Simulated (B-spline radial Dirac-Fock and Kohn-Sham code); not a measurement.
The computed values come from a B-spline atomic structure program: ΔSCF Dirac-Fock with Breit, self-energy and vacuum polarisation, finite nucleus, configuration average. Free neutral atoms up to Cf, the lines Kα1, Kβ1, Lα1, Lβ1, Lβ2, Lγ1, Lℓ and Mα1 where both subshells are closed (so no Lα of most 3d metals and no Mα of most lanthanides); Na, Y were not searched.

**Question.** Ru Kα1 is computed at 19277.8 eV. Which of the searched lines of other elements lie within 156 eV and could overlap it in an energy-dispersive spectrum?

**Answer.** Cm Lβ1 at 19425.1 eV (+147).
